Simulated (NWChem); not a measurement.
```json
[
 {"": "A", "SMILES": "C=CB(N)F", "formula": "C2H5BFN", "geometry optimised at": "B3LYP/6-31G* (spherical d)"},
 {"": "B", "SMILES": "O=C/N=C/OC", "formula": "C3H5NO2", "geometry optimised at": "B3LYP/6-31G* (spherical d)"},
 {"": "C", "SMILES": "C[CH](C)[Be][NH2]", "formula": "C3H9BeN", "geometry optimised at": "B3LYP/6-31G* (spherical d)"},
 {"": "D", "SMILES": "ClB[SeH]", "formula": "BH2SeCl", "geometry optimised at": "PBE0/def2-SVP"}
]
```

Task: Rank by dipole moment, lowest first, as NWChem gives it at B3LYP/6-31G*. Flexible species stand in one conformer each, which need not be the lowest.

Result: D (0.67 D), C (1.46 D), A (2.19 D), B (3.20 D)
